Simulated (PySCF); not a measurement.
Intended: Cl, charge -1, singlet, PySCF with WB97X/def2-SVPD, TDA.

Input for PySCF:
```python
from pyscf import gto, scf, dft, tdscf

mol = gto.M(
    atom='''
Cl    0.000000    0.000000    0.000000
''',
    basis='def2-svpd',
    charge=-1,
    spin=0,
    verbose=3,
)

mf = dft.RKS(mol)
mf.xc = 'wb97x'
mf.max_cycle = 2
mf.kernel()
td = mf.TDA()
td.nstates = 5
td.kernel()
td.analyze()
```

It wrote (shortened):

```
SCF not converged.
SCF energy = -460.116019309642

WARN: Ground state SCF is not converged

Excitation energies (eV)
[4.62309009 4.62309009 4.62309009 5.37344108 5.37344108]

** Singlet excitation energies and oscillator strengths **
Excited State   1:      4.62309 eV    268.18 nm  f=0.1483
Excited State   2:      4.62309 eV    268.18 nm  f=0.1483
Excited State   3:      4.62309 eV    268.18 nm  f=0.1483
Excited State   4:      5.37344 eV    230.74 nm  f=0.0000
Excited State   5:      5.37344 eV    230.74 nm  f=0.0000
```

What went wrong, and how is it mended?

The response ran on an unconverged SCF. The run doesn't converge: `WARN: Ground state SCF is not converged`. Mend: converge the SCF first.
```diff
 mf.xc = 'wb97x'
-mf.max_cycle = 2
 mf.kernel()
```
The mended run converges to -460.13467 Eh.
